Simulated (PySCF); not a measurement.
Here is a job for PySCF.
```python
from pyscf import gto, scf, dft, tdscf

mol = gto.M(
    atom='''
N     1.694964   -0.127506    0.066735
Si    0.005981    0.024610    0.001410
O    -0.551496    1.532557    0.048215
F    -0.636562   -0.816800    1.196064
F    -0.527303   -0.700747   -1.316649
H     2.246062    0.134659   -0.732021
H     2.177530    0.082017    0.923296
H    -1.485325    1.728793    0.021384
''',
    basis='6-31g',
    charge=0,
    spin=0,
    verbose=4,
)

mf = dft.RKS(mol)
mf.xc = 'wb97x'
mf.kernel()
td = mf.TDA()
td.nstates = 5
td.kernel()
td.analyze()
```

Problem. What is the computed lowest excitation energy found (WB97X/6-31G, TDA (PySCF))?

Solution. 7.98 eV

Problem. What nuclear repulsion energy does WB97X/6-31G, TDA give?

Solution. 267.2630 Eh

Problem. Estimate the number of basis functions that WB97X/6-31G, TDA returns for this input.

Solution. 55

Problem. Predict the HOMO energy from WB97X/6-31G, TDA.

Solution. -10.82 eV

Problem. Give the total energy at the level WB97X/6-31G, TDA.

Solution. -620.8918 Eh
